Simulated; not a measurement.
Cost against result

Saddle point of C2H8BN, closed shell (C₂H₈BN ([CH3][B]([CH3])[NH2]) → CH₄BN ([CH3][B][NH]) + CH₄; bonds formed: C2–H4; bonds broken: B1–C2, N3–H4), PBE0-D4/def2-TZVP structure:

```tsv
atom	x (Å)	y (Å)	z (Å)
B1	-0.0034	-0.3684	-0.3627
C2	0.9996	0.6934	0.7699
N3	0.8881	-1.1142	-1.0350
H4	1.3783	-0.1970	-0.0995
C5	-1.5280	-0.0682	-0.1876
H6	2.0880	0.7628	0.9147
H7	0.6619	1.6804	0.4585
H8	0.5752	0.4025	1.7292
H9	0.6865	-1.8035	-1.7434
H10	-1.7704	0.9704	-0.4313
H11	-1.8666	-0.2445	0.8375
H12	-2.1093	-0.7137	-0.8504
```

Barriers are electronic and count from the start structure reached by relaxing down the imaginary mode.

Computed with an electronic-structure code (basis: as named in each row); correlated methods freeze the cores. B3LYP uses VWN-RPA correlation. Extrapolation: Hartree–Fock as exp(−7.88 √X), correlation as X^−2.97.

Times are rough, for one single point on 4 threads of a shared host (Arm Neoverse V1).

The estimate by CCSD(T) at an estimated basis limit (MP2 extrapolated from triple and quadruple zeta, plus CCSD(T) − MP2 in triple zeta) is 3.492 eV.

```tsv
method	basis	time (s)	barrier (eV)	method less estimate
HF	STO-3G	under 1	6.154	2.662
PBE-D4	STO-3G	under 1	4.400	0.907
SPW92	def2-SVP	under 1	2.988	-0.504
B3LYP-D4	6-31G	under 1	3.806	0.314
PBE-D4	def2-SVP	under 1	3.119	-0.373
PBE0-D4	def2-SVP	under 1	3.373	-0.120
SPW92	def2-TZVPP	1	3.023	-0.470
PBE-D4	def2-TZVPP	2	3.144	-0.348
BLYP-D4	def2-TZVPP	2	3.279	-0.214
B3LYP-D4	def2-TZVPP	2	3.460	-0.033
BHLYP-D4	def2-TZVPP	2	3.737	0.244
PBE0-D4	def2-TZVPP	2	3.379	-0.113
CAM-B3LYP-D4	def2-TZVPP	2	3.543	0.050
wB97M-V	def2-SVP	3	3.446	-0.046
CCSD(T)	def2-SVP	3	3.563	0.070
r2SCAN-D4	def2-TZVPP	3	3.321	-0.172
r2SCAN0-D4	def2-TZVPP	3	3.475	-0.018
PBE-QIDH	def2-TZVPP	4	3.502	0.010
B2PLYP	def2-TZVPP	4	3.474	-0.019
RPA on PBE	def2-TZVPP	4	3.476	-0.016
wB97X-V	def2-TZVPP	6	3.533	0.041
wB97M-V	def2-TZVPP	6	3.461	-0.032
B97M-V	def2-TZVPP	7	3.478	-0.014
MP2	def2-QZVPP	18	3.406	-0.086
CCSD(T)	def2-TZVPP	79	3.502	0.010
```

All methods are single points on the PBE0-D4 structures.

The T1 diagnostic stays at or below 0.013.

Labels in which every atom is bracketed show which atoms are joined, not bond orders.
